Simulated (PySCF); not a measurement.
A calculated (LDA, PySCF 2.14, x2c-QZVPPall, scalar relativity by spin-free X2C-1e) atom or ion has these occupied shells.

```json
{"shell": "1s α", "electrons": "1", "orbital energy (eV)": "-92808.3", "rms radius, mean of both spins (bohr)": "0.0175"}
{"shell": "1s β", "electrons": "1", "orbital energy (eV)": "-92808.3", "rms radius, mean of both spins (bohr)": "0.0175"}
{"shell": "2s α", "electrons": "1", "orbital energy (eV)": "-16772.3", "rms radius, mean of both spins (bohr)": "0.0707"}
{"shell": "2s β", "electrons": "1", "orbital energy (eV)": "-16772.3", "rms radius, mean of both spins (bohr)": "0.0707"}
{"shell": "2p α", "electrons": "3", "orbital energy (eV)": "-14403.5", "rms radius, mean of both spins (bohr)": "0.0654"}
{"shell": "2p β", "electrons": "3", "orbital energy (eV)": "-14403.5", "rms radius, mean of both spins (bohr)": "0.0654"}
{"shell": "3s α", "electrons": "1", "orbital energy (eV)": "-4093.6", "rms radius, mean of both spins (bohr)": "0.180"}
{"shell": "3s β", "electrons": "1", "orbital energy (eV)": "-4093.6", "rms radius, mean of both spins (bohr)": "0.180"}
{"shell": "3p α", "electrons": "3", "orbital energy (eV)": "-3415.1", "rms radius, mean of both spins (bohr)": "0.183"}
{"shell": "3p β", "electrons": "3", "orbital energy (eV)": "-3415.1", "rms radius, mean of both spins (bohr)": "0.183"}
{"shell": "3d α", "electrons": "5", "orbital energy (eV)": "-2705.0", "rms radius, mean of both spins (bohr)": "0.168"}
{"shell": "3d β", "electrons": "5", "orbital energy (eV)": "-2705.0", "rms radius, mean of both spins (bohr)": "0.168"}
{"shell": "4s α", "electrons": "1", "orbital energy (eV)": "-973.76", "rms radius, mean of both spins (bohr)": "0.394"}
{"shell": "4s β", "electrons": "1", "orbital energy (eV)": "-973.74", "rms radius, mean of both spins (bohr)": "0.394"}
{"shell": "4p α", "electrons": "3", "orbital energy (eV)": "-749.87", "rms radius, mean of both spins (bohr)": "0.421"}
{"shell": "4p β", "electrons": "3", "orbital energy (eV)": "-749.84", "rms radius, mean of both spins (bohr)": "0.421"}
{"shell": "4d α", "electrons": "5", "orbital energy (eV)": "-486.77", "rms radius, mean of both spins (bohr)": "0.446"}
{"shell": "4d β", "electrons": "5", "orbital energy (eV)": "-486.75", "rms radius, mean of both spins (bohr)": "0.446"}
{"shell": "4f α", "electrons": "7", "orbital energy (eV)": "-202.58", "rms radius, mean of both spins (bohr)": "0.468"}
{"shell": "4f β", "electrons": "7", "orbital energy (eV)": "-202.55", "rms radius, mean of both spins (bohr)": "0.468"}
{"shell": "5s α", "electrons": "1", "orbital energy (eV)": "-200.54", "rms radius, mean of both spins (bohr)": "0.857"}
{"shell": "5s β", "electrons": "1", "orbital energy (eV)": "-200.48", "rms radius, mean of both spins (bohr)": "0.857"}
{"shell": "5p α", "electrons": "3", "orbital energy (eV)": "-136.03", "rms radius, mean of both spins (bohr)": "0.974"}
{"shell": "5p β", "electrons": "3", "orbital energy (eV)": "-135.96", "rms radius, mean of both spins (bohr)": "0.974"}
{"shell": "5d α", "electrons": "5", "orbital energy (eV)": "-62.267", "rms radius, mean of both spins (bohr)": "1.25"}
{"shell": "5d β", "electrons": "5", "orbital energy (eV)": "-62.096", "rms radius, mean of both spins (bohr)": "1.25"}
{"shell": "6s α", "electrons": "1", "orbital energy (eV)": "-44.247", "rms radius, mean of both spins (bohr)": "2.03"}
{"shell": "6s β", "electrons": "1", "orbital energy (eV)": "-43.601", "rms radius, mean of both spins (bohr)": "2.03"}
{"shell": "6p α", "electrons": "1", "orbital energy (eV)": "-30.615", "rms radius, mean of both spins (bohr)": "2.49"}
```

**Question.** Name the element and its charge.

**Answer.** Po³⁺ (polonium, charge +3), in [Xe] 4f14 5d10 6s2 6p1, 2P determinant.
